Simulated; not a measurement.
`[CH3][In-]([Cl])([Cl])[AsH3+]`, relaxed with RKS PBE0-D4/def2-TZVP from a PBE-D4/def2-SVP geometry. The force threshold is 0.005 eV/Å; the program also tests the step.

The species carries charge 0 and has multiplicity 1. In: def2 effective core potential.

Start:

```xyz
11

C     0.256    0.793   -2.088
In   -0.326    1.105   -0.031
Cl    1.067    2.239    1.550
Cl   -2.611    1.125    0.680
As    0.089   -1.419    1.427
H    -0.616    0.983   -2.740
H     0.595   -0.254   -2.207
H     1.081    1.486   -2.336
H     0.636   -2.766    0.947
H     0.972   -1.313    2.666
H    -1.142   -1.979    2.131
```

Q: By how much does the energy fall, and how many steps does the optimiser take? (An estimate is asked.)

A: the program gave: 5.28 kJ/mol, in 8 steps.

Q: Which bonds change most? (Estimate.)

A: the program gave: In2–As5 from 2.944 to 2.881 Å; In2–Cl3 from 2.393 to 2.355 Å; In2–Cl4 from 2.393 to 2.355 Å; C1–In2 from 2.161 to 2.135 Å.

Q: Give the relaxed structure. (An estimate is asked.)

A: the program gave:
```xyz
11

C     0.250    0.770   -2.048
In   -0.314    1.065   -0.010
Cl    1.058    2.231    1.507
Cl   -2.570    1.146    0.662
As    0.080   -1.397    1.435
H    -0.610    0.961   -2.689
H     0.587   -0.256   -2.193
H     1.059    1.455   -2.298
H     0.652   -2.683    0.886
H     0.951   -1.303    2.660
H    -1.141   -1.989    2.088
```

Wall times of runs on this molecule (11 atoms): PBE0-D4/def2-SVP single point, 6.5 s on 2 threads; PBE0-D4/def2-TZVP relaxation, 30 s on one NVIDIA H100 GPU, with 2 threads; PBE0-D4/def2-TZVP vibrational analysis, 3.2 min on one NVIDIA H100 GPU, with 2 threads. The processor wasn't recorded. Some GPUs were shared, and the program was a development build.
